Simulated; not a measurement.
Harmonic frequencies (cm⁻¹) at PBE0-D4/def2-TZVP from the program: 80, 154, 240, 397, 466, 564, 605, 752, 923, 927, 1309, 1464, 1470, 1922, 1949, 3079, 3181, 3183.

(1) Which molecule is it?
A. `[F][AlH][O][SiH3]`
B. `C[Se][AlH2]`
C. `[CH3][AlH][C]#N`
D. `C[Se][Al]([Cl])[Cl]`

Answers

(1) B.

Wall times of runs on species here: PBE0-D4/def2-TZVP vibrational analysis (4 runs), 62 s to 2.9 min each. They ran on 2 to 4 threads of AMD EPYC 7R13 or Arm Neoverse V1 (where recorded). Some shared hosts; development build.
